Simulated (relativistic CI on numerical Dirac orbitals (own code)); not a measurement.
**Energy levels of Np³⁹⁺**

Calculated at this level of theory: Dirac-Coulomb-Breit CI, KLI orbitals optimised for each configuration, a model potential for QED, unscaled Slater integrals (own radial code, finite nucleus).

CI space (outside the closed core [Ar] 3d10 4p6): 4s2 4d10 4f8, 4s2 4d9 4f9, 4s2 4d10 4f7 5s, 4s2 4d8 4f10, 4s2 4d10 4f6 5s2, 4s 4d10 4f9, 4s2 4d10 4f7 6s, 4d10 4f10, 4s2 4d10 4f7 7s, 4s 4d10 4f7 5s2. Levels of other configurations are missing.

The lowest level is 4s2 4d10 4f8 5G_6, with 34 % of that term; Hund's rules for 4s2 4d10 4f8 give 7F with J = 6, of which the calculation keeps J, while another term leads.

| No. | Configuration | Term | J | E (cm⁻¹) | % | Next component (%) | jj configuration (%) |
| --- | --- | --- | --- | --- | --- | --- | --- |
| 1 | 4s2 4d10 4f8 | 5G | 6 | 0.0 | 34 | 31 7F | 4f7/2^2 (76) |
| 2 | 4s2 4d10 4f8 | 5D | 4 | 14095.7 | 28 | 23 3F | 4f7/2^2 (83) |
| 3 | 4s2 4d10 4f8 | 3P | 2 | 48745.5 | 25 | 22 5D | 4f7/2^2 (73) |
| 4 | 4s2 4d10 4f8 | 7F | 5 | 72144.2 | 53 | 25 5G | 4f5/2^5 4f7/2^3 (78) |
| 5 | 4s2 4d10 4f8 | 5D | 0 | 84416.9 | 31 | 31 3P | 4f7/2^2 (46) |
| 6 | 4s2 4d10 4f8 | 7F | 3 | 85377.8 | 38 | 26 5D | 4f5/2^5 4f7/2^3 (81) |
| 7 | 4s2 4d10 4f8 | 7F | 6 | 88758.7 | 32 | 19 3K | 4f5/2^5 4f7/2^3 (66) |
| 8 | 4s2 4d10 4f8 | 7F | 1 | 104434.2 | 40 | 36 5D | 4f5/2^5 4f7/2^3 (74) |
| 9 | 4s2 4d10 4f8 | 3H | 4 | 114532.4 | 22 | 20 5D | 4f5/2^5 4f7/2^3 (75) |
| 10 | 4s2 4d10 4f8 | 5L | 10 | 123762.9 | 39 | 38 3M | 4f5/2^5 4f7/2^3 (92) |
| 11 | 4s2 4d10 4f8 | 3I | 7 | 126546.8 | 26 | 22 3K | 4f5/2^5 4f7/2^3 (96) |
| 12 | 4s2 4d10 4f8 | 5H | 5 | 139987.5 | 19 | 16 3H | 4f5/2^5 4f7/2^3 (88) |
| 13 | 4s2 4d10 4f8 | 3K | 8 | 140912.0 | 32 | 21 5I | 4f5/2^5 4f7/2^3 (91) |
| 14 | 4s2 4d10 4f8 | 5G | 3 | 148485.3 | 20 | 19 3F | 4f5/2^5 4f7/2^3 (85) |
| 15 | 4s2 4d10 4f8 | 5K | 9 | 148535.4 | 26 | 26 5L | 4f5/2^5 4f7/2^3 (87) |
| 16 | 4s2 4d10 4f8 | 3H | 6 | 154369.3 | 26 | 16 3I | 4f5/2^5 4f7/2^3 (88) |
| 17 | 4s2 4d10 4f8 | 3H | 5 | 155013.5 | 22 | 21 5G | 4f5/2^5 4f7/2^3 (94) |
| 18 | 4s2 4d10 4f8 | 3F | 2 | 158883.8 | 36 | 29 5G | 4f5/2^5 4f7/2^3 (69) |
| 19 | 4s2 4d10 4f8 | 7F | 4 | 162763.3 | 47 | 19 5D | 4f5/2^4 4f7/2^4 (71) |
| 20 | 4s2 4d10 4f8 | 3I | 7 | 167587.3 | 29 | 21 3K | 4f5/2^5 4f7/2^3 (91) |
| 21 | 4s2 4d10 4f8 | 7F | 2 | 169856.3 | 34 | 11 3P | 4f5/2^4 4f7/2^4 (52) |
| 22 | 4s2 4d10 4f8 | 5D | 3 | 182290.6 | 31 | 16 5P | 4f5/2^5 4f7/2^3 (81) |
| 23 | 4s2 4d10 4f8 | 5F | 4 | 183130.6 | 26 | 20 5D | 4f5/2^5 4f7/2^3 (58) |
| 24 | 4s2 4d10 4f8 | 3H | 6 | 184505.8 | 19 | 14 3K | 4f5/2^5 4f7/2^3 (52) |
| 25 | 4s2 4d10 4f8 | 5P | 2 | 186705.1 | 20 | 17 3P | 4f5/2^5 4f7/2^3 (75) |
| 26 | 4s2 4d10 4f8 | 3H | 4 | 191138.6 | 34 | 18 1G | 4f5/2^5 4f7/2^3 (83) |
| 27 | 4s2 4d10 4f8 | 3H | 5 | 193057.0 | 24 | 20 7F | 4f5/2^4 4f7/2^4 (49) |
| 28 | 4s2 4d10 4f8 | 7F | 0 | 193865.8 | 47 | 23 3P | 4f5/2^4 4f7/2^4 (68) |
| 29 | 4s2 4d10 4f8 | 3K | 8 | 196050.8 | 33 | 25 5K | 4f5/2^5 4f7/2^3 (81) |
| 30 | 4s2 4d10 4f8 | 5G | 6 | 198601.5 | 23 | 23 3H | 4f5/2^4 4f7/2^4 (51) |
| 31 | 4s2 4d10 4f8 | 3P | 2 | 201496.4 | 40 | 20 5F | 4f5/2^5 4f7/2^3 (49) |
| 32 | 4s2 4d10 4f8 | 5F | 1 | 207740.5 | 35 | 28 3D | 4f5/2^5 4f7/2^3 (68) |
| 33 | 4s2 4d10 4f8 | 3G | 5 | 211747.6 | 25 | 13 1H | 4f5/2^5 4f7/2^3 (57) |
| 34 | 4s2 4d10 4f8 | 5H | 7 | 212549.9 | 41 | 33 5L | 4f5/2^4 4f7/2^4 (93) |
| 35 | 4s2 4d10 4f8 | 5L | 10 | 223638.6 | 38 | 29 3O | 4f5/2^4 4f7/2^4 (91) |
| 36 | 4s2 4d10 4f8 | 5L | 8 | 223688.6 | 45 | 24 5I | 4f5/2^4 4f7/2^4 (90) |
| 37 | 4s2 4d10 4f8 | 5L | 9 | 224468.3 | 49 | 19 3M | 4f5/2^4 4f7/2^4 (84) |
| 38 | 4s2 4d10 4f8 | 3P | 0 | 225244.4 | 44 | 35 5D | 4f5/2^5 4f7/2^3 (36) |
| 39 | 4s2 4d10 4f8 | 3I | 7 | 226436.2 | 29 | 25 5I | 4f5/2^5 4f7/2^3 (80) |
| 40 | 4s2 4d10 4f8 | 5H | 6 | 226901.6 | 38 | 19 3I | 4f5/2^4 4f7/2^4 (70) |
| 41 | 4s2 4d10 4f8 | 3D | 3 | 227893.6 | 23 | 17 3F | 4f5/2^4 4f7/2^4 (62) |
| 42 | 4s2 4d10 4f8 | 5I | 4 | 229132.4 | 24 | 23 5G | 4f5/2^4 4f7/2^4 (85) |
| 43 | 4s2 4d10 4f8 | 3F | 3 | 233847.6 | 32 | 25 1F | 4f5/2^5 4f7/2^3 (75) |
| 44 | 4s2 4d10 4f8 | 5I | 5 | 238866.5 | 21 | 21 5G | 4f5/2^4 4f7/2^4 (89) |
| 45 | 4s2 4d10 4f8 | 5G | 4 | 239110.4 | 20 | 16 5D | 4f5/2^4 4f7/2^4 (68) |

Energies count from the lowest computed level. Filled j subshells are mostly left out of the jj labels.

The mean weight of the leading LS term, summed over parents, in these 45 levels is 32 %, and that of the leading jj configuration (from the same eigenvectors) 74 %, so the LS labels are nominal.

At this charge energies of transitions that change n are usually good to better than 1 %, and those within a shell (Δn = 0) to a few per cent. Terms inside the open d or f shell come out too wide with unscaled integrals, by 10 to 20 % near the neutral atom and by less at high charge.

LS names give the leading component of a level, which can be under half, so a name can repeat, a term be missing and a line seem to break the LS rules.

Time and hardware: the calculation behind this took 20 s on one thread (processor not recorded).
